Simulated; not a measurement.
Species: N4+. Configuration: [He] 2s1.

All-electron calculation, scalar-relativistic Kohn-Sham, LDA (Slater exchange, Perdew-Wang correlation), spin-polarised, spherical densities, finite nucleus; open shells are filled with parallel spins first; Fermi nuclear charge, rms radius 2.5582 fm. Program: a radial shooting solver on a logarithmic mesh with Libxc functionals.

Energy parts (hartree):
| part | energy |
|---|---|
| total | -47.95127 |
| kinetic | 47.85987 |
| electron-nucleus | -102.61499 |
| Hartree | 11.04687 |
| exchange-correlation | -4.24303 |

Orbitals (lengths in bohr, moments of r in powers of bohr; <r^-3> diverges for s and p1/2):
orbital  occ.  eigenvalue (hartree)    <r^2>  <r^-3>    <r^4>  <1/r>
1s up       1             -17.52472  0.07117       -  0.01320  6.631
1s down     1             -17.47294  0.07092       -  0.01304  6.632
2s up       1              -3.27173    1.288       -    2.781  1.395
2s down     0              -3.04293    1.340       -    3.065  1.376

The highest occupied level is 2s up at -89.028 eV. Summed over all electrons, <r^2> = 1.431 bohr^2, which gives a Langevin (diamagnetic) susceptibility term of -1.13 x 10^-6 cm^3/mol. The spin density at the nucleus is 8.811 e/bohr^3 (1s 0.070, 2s 8.740).

The run behind this needed 0.05 s on one thread (processor not recorded).
